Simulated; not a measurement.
Task: These are the eigenvalues of the occupied orbitals of an atom or ion with whole-number occupations (Ry). Calculated with a radial shooting solver on a logarithmic mesh with Libxc functionals: scalar-relativistic Kohn-Sham, LDA (Slater exchange, Perdew-Wang correlation), spin-polarised, spherical densities, finite nucleus; Fermi nuclear charge, rms radius of each element as measured or else 0.836 A^(1/3) + 0.57 fm.

1s down: -10211.54
1s up: -10211.54
2s up: -1968.174
2s down: -1968.171
2p up: -1591.017
2p down: -1591.014
3s up: -511.0105
3s down: -510.9570
3p up: -408.0606
3p down: -408.0045
3d up: -328.3980
3d down: -328.3521
4s up: -138.1068
4s down: -138.0674
4p up: -104.5655
4p down: -104.5289
4d up: -74.25369
4d down: -74.21324
4f up: -43.38837
4f down: -43.33228
5s up: -34.41488
5s down: -34.24884
5p up: -23.65204
5p down: -23.44905
5d up: -13.29603
5d down: -13.06775
6s up: -7.64660
6s down: -7.45627
6p up: -4.97586
6p down: -4.83915
5f up: -3.80862
5f down: -3.59034

Which element is it, and in what charge state? The configuration may be excited. Open shells, if any, are filled with parallel spins first.

Result: Z = 99, einsteinium, charge +4: Es4+ in [Rn] 5f9. The list shows which subshells hold electrons but not how many an open one holds; the 1s level, -5105.8 hartree, gives Z - s = 101.1 by -(Z - s)^2/2, which with screening and relativity narrows Z to a few neighbours, and the depths of the outer levels then fix element, charge and occupations together.

The calculation behind this needed 0.31 s of wall time on one thread (processor not recorded).
